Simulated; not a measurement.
Li2+, configuration 2s1 (not the ground configuration). Calculated with a radial shooting solver on a logarithmic mesh with Libxc functionals: scalar-relativistic Kohn-Sham, OLYP, spin-polarised, spherical densities, finite nucleus; open shells are filled with parallel spins first; Fermi nuclear charge, rms radius 2.444 fm.

Normalised radial functions P(r) = r R(r), r in bohr:

```
   r/bohr * 2p up (the largest magnitude, 0.76, reaches the edge; | marks zero)
  0.02445 *
  0.03261 *
  0.04315 *
  0.05755 |*
  0.07614 |*
   0.1016 | *
   0.1344 |  *
   0.1792 |    *
   0.2371 |        *
   0.3163 |             *
   0.4185 |                   *
   0.5582 |                            *
   0.7385 |                                      *
   0.9771 |                                                *
    1.303 |                                                      *
    1.724 |                                                    *
      2.3 |                                       *
    3.043 |                      *
    4.059 |        *
     5.37 | *
```

2p up (empty): eigenvalue -25.697 eV, 0 radial nodes, <r> = 1.70 bohr, 90 % of the charge inside 2.69 bohr.

The run behind this took 0.05 s (wall time) on one thread of Arm Neoverse V2. The host was shared, so the time is rough.
